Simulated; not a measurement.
Program: an electronic-structure code. Geometries: PBE0-D4/def2-TZVP. ΔE: electronic, gas phase. CCSD(T)/CBS is the MP2 limit (def2-TZVPP, def2-QZVPP) plus CCSD(T) − MP2 in def2-TZVPP, frozen cores. DFT in def2-TZVPP. Elements past krypton have def2 core potentials. For Mo, Sn outer-core shells are correlated without core-valence functions, which leaves a few kJ/mol of doubt a bond. One conformer a species, not always the lowest.

`C[O][Mo]([OH])([F])([F])([F])[O]C` + `[CH3][SnH]([SiH3])[Cl]` → `C[O][Mo]([OH])([F])([F])([Cl])[O]C` + `[CH3][SnH]([F])[SiH3]`  (redistribution)

`C[O][Mo]([OH])([F])([F])([F])[O]C`:

```xyz
16

C     0.449    2.430    1.318
O     0.021    1.503    0.366
Mo    0.534   -0.083   -0.371
O    -0.484   -0.011   -1.954
F     1.790   -0.078    1.027
F     1.332   -1.726   -0.761
F     1.839    0.675   -1.481
O    -0.837   -1.061    0.321
C    -1.451   -2.267   -0.030
H     1.252    1.989    1.916
H    -0.395    2.697    1.959
H     0.816    3.323    0.806
H    -0.043    0.321   -2.742
H    -1.993   -2.122   -0.970
H    -0.685   -3.037   -0.167
H    -2.146   -2.553    0.761
```

`[CH3][SnH]([SiH3])[Cl]`:

```xyz
11

C    -0.989    1.711    0.255
Sn    0.644    0.347    0.403
Si    0.369   -1.869   -0.857
Cl    0.708   -0.265    2.676
H    -1.909    1.208    0.553
H    -1.087    2.070   -0.770
H    -0.807    2.555    0.919
H     2.139    1.133    0.128
H     0.327   -1.613   -2.322
H    -0.905   -2.509   -0.439
H     1.510   -2.766   -0.546
```

`C[O][Mo]([OH])([F])([F])([Cl])[O]C`:

Cartesian coordinates in Å:
```
C -0.674 0.102 2.619
O -0.678 -0.070 1.232
Mo 0.364 0.544 -0.126
O 1.794 -0.251 0.823
F 0.483 2.138 0.843
F 1.778 1.211 -1.158
Cl -1.176 1.770 -1.399
O -0.012 -0.803 -1.280
C -0.539 -1.194 -2.508
H -0.658 1.171 2.850
H -1.563 -0.373 3.036
H 0.229 -0.370 3.022
H 2.671 0.000 0.513
H -1.242 -0.426 -2.848
H 0.274 -1.297 -3.231
H -1.052 -2.150 -2.385
```

`[CH3][SnH]([F])[SiH3]`:

Cartesian coordinates in Å:
```
C -1.910 -0.523 0.240
Sn -0.116 -0.093 -0.827
F 0.450 -1.831 -1.474
Si 1.877 0.739 0.560
H -2.363 0.399 0.608
H -2.609 -1.024 -0.430
H -1.687 -1.176 1.083
H -0.418 0.791 -2.263
H 1.570 2.092 1.098
H 2.115 -0.190 1.695
H 3.092 0.815 -0.289
```

```tsv
level	ΔE (kJ/mol)
r2SCAN-D4	54.8
r2SCAN0-D4	58.0
BLYP	50.9
SCS-MP2/def2-TZVPP	43.2
```

**Question.** What does CCSD(T)/CBS give? (An estimate is asked.)

**Answer.** The calculation gave: +46.2 kJ/mol. The listed levels differ from it by 8.6, 11.8, 4.7, -3.0 kJ/mol.

Largest T1 diagnostic among the species: 0.024, so the coupled-cluster value is less sure than usual.

From BLYP to BHLYP (50 % exact exchange), in def2-TZVPP and without D4, ΔE moves by +9.6 kJ/mol. At CCSD(T), def2-SVP lies +6.4 kJ/mol from the extrapolated value and def2-TZVPP +4.7 kJ/mol.

CCSD(T)/CBS has its own doubt, a few kJ/mol and more with outer-core shells, so smaller differences from it don't rank the levels.

Wall times of runs on species here (11 to 16 atoms): PBE0-D4/def2-TZVPP single point (4 runs), 2.3 to 7.5 s each on 4 to 5 threads, plus one NVIDIA H100 GPU for 2 of the runs; r2SCAN-D4/def2-TZVPP single point (4 runs), 2.9 to 8.5 s each on 4 to 5 threads, plus one NVIDIA H100 GPU for 2 of the runs; CCSD(T)/def2-SVP single point (4 runs), 4.6 to 11 s each on 4 to 5 threads, plus one NVIDIA H100 GPU for 2 of the runs; MP2/def2-QZVPP single point (4 runs), 4.9 to 25 s each on 4 to 5 threads, plus one NVIDIA H100 GPU for 2 of the runs; CCSD(T)/def2-TZVPP single point (4 runs), 46 s to 4.6 min each on 4 to 5 threads, plus one NVIDIA H100 GPU for 2 of the runs; PBE0-D4/def2-TZVP vibrational analysis (4 runs), 2.2 to 4.4 min each on 4 to 5 threads, plus one NVIDIA H100 GPU for 2 of the runs. They ran on AMD EPYC 7B13 or AMD EPYC 7R13 (where recorded). Some hosts and some GPUs were shared, so the times are rough. The program was a development build.
